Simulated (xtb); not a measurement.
Br2Zn (SMILES [Br][Zn][Br]), singlet, from a rough starting geometry (GFN-xTB shapes and energies of metal compounds can be far from the true ones).

Input for xtb:
```
$ xtb mol.xyz --gfn 2 --opt vtight --json

# file mol.xyz
3

Zn     0.00012618    -0.02878607     0.00202823
Br    -0.23756133     1.76715523    -1.41780470
Br     0.26020695    -1.73540776     1.43133573
```

Task: What is the computed total energy at the end of the optimisation (GFN2-xTB)?

Result: -8.7987 Eh

Task: Give the HOMO-LUMO gap at the level GFN2-xTB.

Result: 4.85 eV
